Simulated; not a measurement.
Reactions of AlH₈NSSi₂ (`[SiH3][N]([SiH3])[AlH][SH]`).

Calculated with an electronic-structure code (gas phase, PBE0-D4/def2-TZVP geometries, no zero-point term in ΔE). CCSD(T)/CBS is the MP2 limit (def2-TZVPP, def2-QZVPP) plus CCSD(T) − MP2 in def2-TZVPP, frozen cores. This one scheme is used for every species. DFT in def2-TZVPP. Elements past krypton have def2 core potentials. For Ge, In, Se outer-core shells are correlated without core-valence functions, which leaves a few kJ/mol of doubt a bond. Scalar relativity is left out up to krypton. Each species was taken in one conformer, which may not be the lowest. Close contacts that the SMILES don't draw, and that count in the energies: H···Al 2.00 Å in `N[SiH2][AlH][S][SiH3]`; H···Al 1.94 Å in `CB[Se][AlH][SH]`; B···O 1.69 Å in `OC[BH][AlH][SH]`.

```json
{"reaction": "`[SiH3][N]([SiH3])[AlH][SH]` + H₂ → `[AlH2][N]([SiH3])[SiH3]` + H₂S", "HF/CBS(def2) (eV)": "0.77", "B2PLYP (eV)": "0.96", "ωB97X-V (eV)": "0.97", "PBE-D4 (eV)": "1.04", "CCSD(T)/CBS(def2) (eV)": "1.03"}
{"reaction": "`[SiH3][N]([SiH3])[AlH][SH]` + H–F → `[F][AlH][SH]` + `[SiH3]N[SiH3]`", "HF/CBS(def2) (eV)": "-1.15", "B2PLYP (eV)": "-0.98", "ωB97X-V (eV)": "-0.90", "PBE-D4 (eV)": "-0.80", "CCSD(T)/CBS(def2) (eV)": "-0.82"}
{"reaction": "`[SiH3][N]([SiH3])[AlH][SH]` + `[Cl][InH2]` → `[SiH3][N]([SiH3])[AlH][Cl]` + `[SH][InH2]`", "HF/CBS(def2) (eV)": "-0.23", "B2PLYP (eV)": "-0.26", "ωB97X-V (eV)": "-0.23", "PBE-D4 (eV)": "-0.22", "CCSD(T)/CBS(def2) (eV)": "-0.25"}
{"reaction": "`[SiH3][N]([SiH3])[AlH][SH]` → `N[SiH2][AlH][S][SiH3]`", "HF/CBS(def2) (eV)": "1.37", "B2PLYP (eV)": "1.10", "ωB97X-V (eV)": "0.98", "PBE-D4 (eV)": "0.67", "CCSD(T)/CBS(def2) (eV)": "1.04"}
{"reaction": "`[SiH3][N]([SiH3])[AlH][SH]` + `CB[Se]C` → `CB[Se][AlH][SH]` + `CN([SiH3])[SiH3]`", "HF/CBS(def2) (eV)": "0.38", "B2PLYP (eV)": "0.29", "ωB97X-V (eV)": "0.23", "PBE-D4 (eV)": "0.15", "CCSD(T)/CBS(def2) (eV)": "0.23"}
{"reaction": "`[SiH3][N]([SiH3])[AlH][SH]` + `[NH]1[SiH2][GeH2]1` → `[AlH2][N]([SiH3])[SiH3]` + `S[SiH]1[NH][GeH2]1`", "HF/CBS(def2) (eV)": "0.52", "B2PLYP (eV)": "0.47", "ωB97X-V (eV)": "0.48", "PBE-D4 (eV)": "0.43", "CCSD(T)/CBS(def2) (eV)": "0.49"}
{"reaction": "`[SiH3][N]([SiH3])[AlH][SH]` + `B[Se]C` → `B[Se][CH2][AlH][SH]` + `[SiH3]N[SiH3]`", "HF/CBS(def2) (eV)": "1.05", "B2PLYP (eV)": "0.93", "ωB97X-V (eV)": "0.90", "PBE-D4 (eV)": "0.81", "CCSD(T)/CBS(def2) (eV)": "0.89"}
{"reaction": "`[SiH3][N]([SiH3])[AlH][SH]` + CH₃OH → `C[O][AlH][SH]` + `[SiH3]N[SiH3]`", "HF/CBS(def2) (eV)": "-0.53", "B2PLYP (eV)": "-0.43", "ωB97X-V (eV)": "-0.36", "PBE-D4 (eV)": "-0.30", "CCSD(T)/CBS(def2) (eV)": "-0.31"}
{"reaction": "`[SiH3][N]([SiH3])[AlH][SH]` + CH₃SH → `[SH][AlH][SH]` + `CN([SiH3])[SiH3]`", "HF/CBS(def2) (eV)": "0.10", "B2PLYP (eV)": "0.13", "ωB97X-V (eV)": "0.13", "PBE-D4 (eV)": "0.10", "CCSD(T)/CBS(def2) (eV)": "0.17"}
{"reaction": "`[SiH3][N]([SiH3])[AlH][SH]` + `CBCO` → `OC[BH][AlH][SH]` + `CN([SiH3])[SiH3]`", "HF/CBS(def2) (eV)": "2.70", "B2PLYP (eV)": "2.32", "ωB97X-V (eV)": "2.24", "PBE-D4 (eV)": "2.04", "CCSD(T)/CBS(def2) (eV)": "2.30"}
```

Largest T1 diagnostic: 0.014, for `[SH][InH2]`.

Wall-clock times of runs on species here (2 to 13 atoms): PBE-D4/def2-TZVPP single point (24 runs), 0.1 to 9.5 s each on 2 to 4 threads, plus one NVIDIA H100 GPU for one of the runs; PBE0-D4/def2-TZVPP single point (24 runs), 0.05 to 9.5 s each on 2 to 4 threads, plus one NVIDIA H100 GPU for one of the runs; CCSD(T)/def2-QZVPP single point (11 runs), 0.15 s to 4.3 min each on 2 to 4 threads, plus one NVIDIA H100 GPU for 4 of the runs; MP2/def2-QZVPP single point (13 runs), 7.5 to 44 s each on 2 to 4 threads, plus one NVIDIA H100 GPU for one of the runs; PBE0-D4/def2-TZVP relaxation (24 runs), 0.15 s to 2.8 min each on 2 to 4 threads, plus one NVIDIA H100 GPU for one of the runs; PBE0-D4/def2-TZVP vibrational analysis (21 runs), 0.15 s to 3.3 min each on 2 to 4 threads, plus one NVIDIA H100 GPU for one of the runs. They ran on various AMD EPYC, Arm Neoverse and Intel Xeon processors (where recorded). Some hosts and some GPUs were shared, and the program was a development build.
